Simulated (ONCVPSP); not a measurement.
# berkelium (Bk): what ONCVPSP 4.0.1 does with a changed input

Command:

```bash
oncvpspr.x < Bk.dat > Bk.out
```

Input:

```
# ATOM AND REFERENCE CONFIGURATION
# atsym  z   nc   nv     iexc    psfile
  Bk 97.00   13    4  -001012      upf
#
#   n    l    f
    1    0    2.00
    2    0    2.00
    2    1    6.00
    3    0    2.00
    3    1    6.00
    3    2   10.00
    4    0    2.00
    4    1    6.00
    4    2   10.00
    4    3   14.00
    5    0    2.00
    5    1    6.00
    5    2   10.00
    5    3    9.00
    6    0    2.00
    6    1    6.00
    7    0   15.00
#
# PSEUDOPOTENTIAL AND OPTIMIZATION
# lmax
    3
#
#   l,   rc,      ep,       ncon, nbas, qcut
    0    2.30    0.00    4    8    6.00
    1    2.25    0.00    5    9    5.30
    2    2.50    0.03    4    8    3.90
    3    1.05    0.00    5    8   10.00
#
# LOCAL POTENTIAL
# lloc, lpopt,  rc(5),   dvloc0
    4    5    0.75    3.00
#
# VANDERBILT-KLEINMAN-BYLANDER PROJECTORs
# l, nproj, debl
    0    2    2.70
    1    2    2.60
    2    1    3.80
    3    2    2.00
#
# MODEL CORE CHARGE
# icmod, fcfact, rcfact
    2    0.20    0.95
#
# LOG DERIVATIVE ANALYSIS
# epsh1, epsh2, depsh
   -4.00    5.00    0.02
#
# OUTPUT GRID
# rlmax, drl
    6.00    0.01
#
# TEST CONFIGURATIONS
# ncnf
    4
# nvcnf
#   n    l    f
    4
    5    3    9.00
    6    0    2.00
    6    1    6.00
    7    0    1.00
#
    4
    5    3    9.00
    6    0    2.00
    6    1    6.00
    7    0    0.00
#
    4
    5    3    8.00
    6    0    2.00
    6    1    6.00
    7    0    0.00
#
    5
    5    3    9.00
    6    0    2.00
    6    1    6.00
    7    0    1.00
    6    2    1.00
#
```

This is an input that runs to its end, with one change: occupation of the last valence shell set to 15.00. The unchanged file is no sound one. Note: ghosts flagged at negative energy: s at -742.7 eV, p3/2 at -393.2 eV, d5/2 at -199.2 eV, f7/2 at -20172.4 eV, p1/2 at -301.7 eV and 2 more; GHOST(+) flagged for s at 27.5 eV, p3/2 at 184.9 eV. A true bound ghost makes a file unfit for plane-wave use.

Question: How does the run end?

Answer: The program refuses the input: "test_data: reference configuration is negative ion".

```
ONCVPSP  (Optimized Norm-Conservinng Vanderbilt PSeudopotential)
relativistic version 4.0.1

test_data: reference configuration is negative ion
ERROR: test_data found   1 ERROR; stopping
```
